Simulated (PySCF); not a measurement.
Isomers of [C5H6NO2S]- (charge -1), one GFN2-xTB conformer each. Single-point energies are computed at PBE0/pcSseg-1 (PySCF, gas phase, no added dispersion term), electronic only.

Question: Rank them by PBE0/pcSseg-1 energy, lowest first (kcal/mol).
A. `[CH3:1][NH:2][c:3]1[cH:4][c:5]([OH:6])[c:7]([S-:8])[o:9]1` (charge -1) with C1–N2–C3–C4 -71°, C4–C5–O6–H -179°
B. `[CH3:1][C@@:2]([S-:3])([CH2:4][C:5]#[N:6])[C:7](=[O:8])[OH:9]` (charge -1) with C1–C2–C4–C5 59°, C1–C2–C7–O8 21°, C2–C7–O9–H -168°
C. `[CH3:1]/[N:2]=[CH:3]\[C:4](=[CH:5]/[S-:6])[C:7](=[O:8])[OH:9]` (charge -1) with N2–C3–C4–C5 -146°, C3–C4–C7–O8 -165°, C4–C7–O9–H 178°
D. `[CH3:1][S:2](=[O:3])(=[O:4])[c:5]1[cH:6][cH:7][cH:8][n-:9]1` (charge -1) with C1–S2–C5–C6 156°
E. `[CH2:1]=[N:2]/[C:3](=[CH:4]/[C:5](=[O:6])[S-:7])[O:8][CH3:9]` (charge -1) with C1–N2–C3–C4 180°, C3–C4–C5–O6 58°, N2–C3–O8–C9 129°
F. `[CH2:1]=[CH:2][C@@H:3]([C:4]#[N:5])[CH2:6][S@:7](=[O:8])[O-:9]` (charge -1) with C1–C2–C3–C4 118°, C2–C3–C6–S7 81°, C3–C6–S7–O8 36°
G. `[CH2:1]=[N:2]/[C:3](=[CH:4]\[C:5](=[O:6])[S-:7])[O:8][CH3:9]` (charge -1) with C1–N2–C3–C4 -145°, C3–C4–C5–O6 -171°, N2–C3–O8–C9 170°

Answer: B (0.0), C (3.0), A (23.8), E (37.4), D (52.4), G (53.3), F (59.6).

As drawn, the lowest has an O–H bond, which the highest lacks. Neighbours under 5.0 kcal/mol apart (C[C@@]([S-])(CC#N)C(=O)O and C/N=C\C(=C/[S-])C(=O)O; CS(=O)(=O)c1ccc[n-]1 and C=N/C(=C\C(=O)[S-])OC) can change places with a better method, another conformer or zero-point energy. C=N/C(=C/C(=O)[S-])OC and C=N/C(=C\C(=O)[S-])OC are stereoisomers, 15.9 kcal/mol apart in the conformers taken. GFN2-xTB itself gives, in the same order: 4.4, 1.6, 0.0, 21.3, 23.3, 22.6, 39.4. GFN2-xTB puts CNc1cc(O)c([S-])o1 lowest instead; measured from each level's own lowest isomer, the values differ by up to 30.7 kcal/mol (C=N/C(=C\C(=O)[S-])OC: 22.6 against 53.3).

As an exercise, what shares would exp(−E/RT) give at 298.15 K from these electronic energies alone (no entropy, no degeneracies)?

RT = 0.592 kcal/mol: C[C@@]([S-])(CC#N)C(=O)O 99.4 %, C/N=C\C(=C/[S-])C(=O)O 0.6 %, CNc1cc(O)c([S-])o1 under 0.1 %, C=N/C(=C/C(=O)[S-])OC under 0.1 %, CS(=O)(=O)c1ccc[n-]1 under 0.1 %, C=N/C(=C\C(=O)[S-])OC under 0.1 %, C=C[C@@H](C#N)C[S@](=O)[O-] under 0.1 %.

Timing: 7 timed runs behind this (PBE0/pcSseg-1 NMR shielding; inputs of 15 atoms) needed 26 to 56 s of wall time each (median 36 s), on one thread of Arm Neoverse N1 or Arm Neoverse V1 (where recorded). Some hosts were shared with other jobs.
